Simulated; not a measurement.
The numbers below are computed, except where a source is named.
Bk15+, 82 electrons, occupied as [Hg] 5f2. Level of theory: scalar-relativistic Kohn-Sham, LDA (Slater exchange, Perdew-Wang correlation), spin-unpolarised, spherical densities, finite nucleus; Fermi nuclear charge, rms radius 5.82 fm (estimated from 0.836 A^(1/3) + 0.57 fm) (a radial shooting solver on a logarithmic mesh with Libxc functionals).

Local quantities along the radius. ELF = 1/(1 + alpha^2) is the electron localisation function; alpha = (tau - tau_W)/tau_unif compares the Pauli kinetic energy density with that of the uniform gas. tau is taken from the large components.

r (bohr),ELF,alpha
0.001198,1.000,0.02241
0.001585,0.999,0.02705
0.002097,0.999,0.03415
0.002775,0.998,0.04562
0.003672,0.996,0.06542
0.004858,0.990,0.1024
0.006428,0.969,0.1778
0.008505,0.895,0.3432
0.01125,0.672,0.6985
0.01489,0.396,1.235
0.0197,0.352,1.357
0.02607,0.553,0.8982
0.03449,0.734,0.6023
0.04563,0.685,0.6774
0.06038,0.414,1.190
0.07989,0.409,1.201
0.1057,0.673,0.6976
0.1399,0.607,0.8049
0.1851,0.313,1.482
0.2448,0.598,0.8200
0.324,0.693,0.6661
0.4286,0.360,1.333
0.5672,0.472,1.059
0.7504,0.667,0.7060
0.9929,0.483,1.034
1.314,0.278,1.614
1.738,0.086,3.263
2.3,0.003,17.84
3.043,0.000,408.8

On this mesh the ELF has minima near r = 0.017, 0.069, 0.19, 0.49 bohr, which separate the shells, and maxima near 0.040 (0.74), 0.12 (0.70), 0.28 (0.71), 0.75 (0.67).

Timing: the run behind this took 0.17 s (wall time) on one thread of Intel Xeon Platinum 8488C. The host was shared with other jobs, which can slow a run.
